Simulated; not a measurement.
[closo-1-(SMe)B5H4]2- (CH₇B₅S²⁻). Total charge -2; singlet. Geometry PBE-D4/def2-SVPD.

```tsv
atom	x (Å)	y (Å)	z (Å)
B1	0.766	1.257	1.275
B2	0.842	1.146	-0.551
B3	-0.324	0.354	0.400
B4	2.216	1.023	0.389
B5	1.215	-0.328	0.514
H6	0.617	1.940	2.293
H7	0.658	1.646	-1.665
S8	-2.127	-0.116	0.412
C9	-2.189	-1.476	-0.837
H10	-1.847	-1.105	-1.827
H11	-3.231	-1.862	-0.924
H12	-1.511	-2.300	-0.531
H13	3.399	1.342	0.436
H14	1.515	-1.522	0.615
```

B3LYP takes the VWN-RPA correlation. A multiply charged anion in the gas phase is held together partly by the finite basis. Removing one electron lowers the energy by 2.27 eV at PBE0-D4/def2-TZVPD, so it isn't bound. At HF/6-31G, B3LYP-D4/6-31G, PBE0-D4/def2-SVPD, PBE0-D4/def2-TZVPD and others the highest occupied level of the charge -2 singlet lies above zero (up to 5.00 eV). By energy differences it is unbound by 2.26 eV (vertical, against the charge -1 doublet, at LC-ωPBE (ω = 0.30 bohr⁻¹)/def2-SVPD) and held by the finite basis.

Question: Estimate the orbital energies around the gap (eV) with HF/6-31G, B3LYP-D4/6-31G, PBE0-D4/def2-SVPD, PBE0-D4/def2-TZVPD, BHLYP-D4/def2-TZVPD.

Answer: 
```csv
orbital,HF/6-31G,B3LYP-D4/6-31G,PBE0-D4/def2-SVPD,PBE0-D4/def2-TZVPD,BHLYP-D4/def2-TZVPD
HOMO−9,-6.22,-1.63,-2.75,-2.93,-4.34
HOMO−8,-5.27,-1.44,-2.47,-2.53,-3.76
HOMO−7,-4.42,-0.49,-1.54,-1.64,-2.89
HOMO−6,-3.56,0.11,-0.89,-0.97,-2.16
HOMO−5,-1.98,1.41,0.42,0.36,-0.73
HOMO−4,-1.55,1.84,0.90,0.85,-0.19
HOMO−3,0.26,3.05,1.94,1.84,1.02
HOMO−2,0.29,3.11,2.02,1.93,1.09
HOMO−1,2.34,4.78,3.57,3.47,2.83
HOMO,2.52,5.00,3.81,3.72,3.04
LUMO,12.91,9.32,6.29,5.29,5.57
LUMO+1,14.08,10.29,7.01,6.06,6.36
LUMO+2,14.42,10.85,7.45,6.28,6.56
LUMO+3,14.64,10.95,7.56,6.30,6.59
LUMO+4,15.25,11.45,7.76,6.60,6.86
LUMO+5,15.36,11.54,7.98,6.67,6.94
```

Time and hardware: 5 timed runs behind this (inputs of 14 atoms) took 1.2 to 11 s of wall time each (median 5.5 s), on 4 threads of Intel Xeon at 2.7 GHz. Among them: B3LYP-D4/6-31G single point, 2.1 s; PBE0-D4/def2-SVPD single point, 5.5 s; PBE0-D4/def2-TZVPD single point, 7.5 s; BHLYP-D4/def2-TZVPD single point, 11 s. Launch command: `dft run in.yaml --threads 4 --pin off --events-out ev --progress --plain --max-ram 4787MiB`. This isn't a like-for-like benchmark. The hosts were shared with other jobs. The program was a development build.
